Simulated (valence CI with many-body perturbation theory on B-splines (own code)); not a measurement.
Sensitivity of CI+MBPT for Cm XXXIV

Computed by valence CI with perturbative core correlation (CI+MBPT): three valence electrons over a frozen Dirac-Fock core [Kr] 4d10 4f14, radial functions for each j: 6 s, 6 p, 5 d, 3 f, 1 g, with the one-electron correlation potential Σ1 (screened to all orders), the two-electron term Σ2, the three-electron term Σ3, Breit, model QED; selected single and double excitations, second order for the rest, scaled by the run's own slope (own B-spline code, finite nucleus).

The last digits are not significant, and no measured levels were compared; by estimate large intervals hold to a few tenths of a per cent, small ones and those within an open d or f shell to about a per cent. The list stops below the first excitations out of the core.

The reference run has the lowest level (5s^2 5p1/2) J=1/2 and an ionisation energy of 1180.65 eV. Its largest variational space holds 1889 state functions.

Levels are named by their leading jj configuration (3d3/2^4 stands for four electrons in 3d with j = 3/2), which in mixed levels can hold well under half, so a name can repeat and another be missing. Letters in brackets count levels of one name in rising energy.

Changed runs:
A. correlating orbitals by l 3 3 3 2 1 → 5 2 5 3 1; logarithmic knot step 0.27 → 0.2
B. Breit term on → off
C. highest l in the core sums 6 → 4
D. start configuration 5s2 5p1 → 5s3 (bad on purpose)

Excitation energies of the reference run in cm⁻¹, and shifts in cm⁻¹:

| Level | Reference | A | B | C |
| --- | --- | --- | --- | --- |
| (5s 5p1/2^2) J=1/2 | 610122 | +120 | -5584 | -34 |
| (5s^2 5p3/2) J=3/2 | 769633 | -18 | +8267 | +2181 |
| (5s 5p1/2 5p3/2) J=3/2 [a] | 1307000 | +88 | +2670 | +1863 |
| (5s 5p1/2 5p3/2) J=5/2 | 1353400 | +91 | +2900 | +2117 |
| (5s 5p1/2 5p3/2) J=3/2 [b] | 1413000 | +95 | +2913 | +2099 |
| (5s 5p1/2 5p3/2) J=1/2 | 1419530 | +98 | +2684 | +1755 |
| Ionisation energy (eV) | 1180.65 | +0.0014 | +1.95 | +1.50 |

Run D: It gave no result: a shell was given more electrons than it holds. The program said: "a valence shell holds more than 4l+2 electrons".

Time and hardware: 4 of the runs behind this needed 48 to 98 s of wall time each, on one thread of Arm Neoverse V2. The hosts were shared with other jobs.
